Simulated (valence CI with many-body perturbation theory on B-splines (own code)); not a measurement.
**Hyperfine factors and g values of Rn LXVI**

Level of theory: relativistic CI+MBPT: three valence electrons over a frozen Dirac-Fock core [Ar], radial functions for each j: 7 s, 7 p, 8 d, 6 f, 4 g, 1 h, with the one-electron correlation potential Σ1 (screened to all orders), the two-electron term Σ2, the three-electron term Σ3, Breit, model QED; selected single and double excitations, second order for the rest, scaled by the run's own slope (own B-spline code, finite nucleus).

No measured spectrum was set against this ion. As an estimate, large intervals hold to a few tenths of a per cent, small ones and those within an open d or f shell to about a per cent. Excitations out of the core, of the other parity, are not computed and may begin above about 284 eV (a cautious bound); beyond it only levels of the ground parity were kept, without lifetimes. Only levels of the ground parity were solved; by the run's estimate the other parity begins above the list, which can be wrong where configurations are misplaced.

A/g_I is the dipole constant over the nuclear g factor μ/I (μ in nuclear magnetons, uniformly magnetised nucleus), B/Q the quadrupole constant per barn. Both hold the static response of the core; the bare values leave it out. Large factors of s and p1/2 electrons are usually good to 5 to 10 %; those of open d and f shells near neutrality can be off by tens of per cent, and small factors of p3/2, d and f electrons come from cancelling terms and can be off by a factor of two or in sign, in half-filled shells by more. B is blank for J = 1/2, where it vanishes, and for nearly pure S terms. Energies count from the lowest level.

Levels are named by their leading jj configuration (3d3/2^4 stands for four electrons in 3d with j = 3/2), which in mixed levels can hold well under half, so a name can repeat and another be missing. Letters in brackets count levels of one name in rising energy.

```
                    Level  E (Ry)      g  A/g_I (MHz)  A/g_I bare  B/Q (MHz/b)  B/Q bare
          (3d3/2^3) J=3/2   0.000  0.743       186000      185000      -123000   -124000
(3d3/2^2 3d5/2) J=5/2 [a]  10.291  1.052       105000      105000       -66000    -66600
    (3d3/2^2 3d5/2) J=3/2  10.827  1.145        84200       85200       -17500    -17500
    (3d3/2^2 3d5/2) J=9/2  11.102  1.017       120000      120000       139000    140000
    (3d3/2^2 3d5/2) J=7/2  11.186  1.022       116000      117000        57100     57400
    (3d3/2^2 3d5/2) J=1/2  11.310  1.767       -86200      -82300                       
(3d3/2^2 3d5/2) J=5/2 [b]  13.514  1.198        71700       73000       216000    217000
(3d3/2 3d5/2^2) J=7/2 [a]  21.315  1.126        82500       83400       -22800    -23100
    (3d3/2 3d5/2^2) J=9/2  21.733  1.121        88900       89800        34300     34200
(3d3/2 3d5/2^2) J=3/2 [a]  22.240  1.086       102000      103000      -117000   -117000
    (3d3/2 3d5/2^2) J=1/2  22.502  1.538       -42600      -39800                       
   (3d3/2 3d5/2^2) J=11/2  22.529  1.074       101000      101000       247000    249000
(3d3/2 3d5/2^2) J=5/2 [a]  22.568  1.316        25700       27400       124000    124000
(3d3/2 3d5/2^2) J=7/2 [b]  23.396  1.071       104000      105000        47700     48200
(3d3/2 3d5/2^2) J=5/2 [b]  23.467  1.072       107000      108000       -39500    -39800
(3d3/2 3d5/2^2) J=3/2 [b]  25.342  0.848       171000      170000       165000    166000
          (3d5/2^3) J=9/2  32.798  1.166        70700       71800        10300     10300
          (3d5/2^3) J=3/2  34.055  1.158        71700       72800         4110      4110
          (3d5/2^3) J=5/2  34.944  1.166        70800       71900         9800      9860
```

Time and hardware: the calculation behind this needed 13 s of wall time on one thread of Intel Xeon at 2.3 GHz. The host was shared with other jobs, which can slow a run.
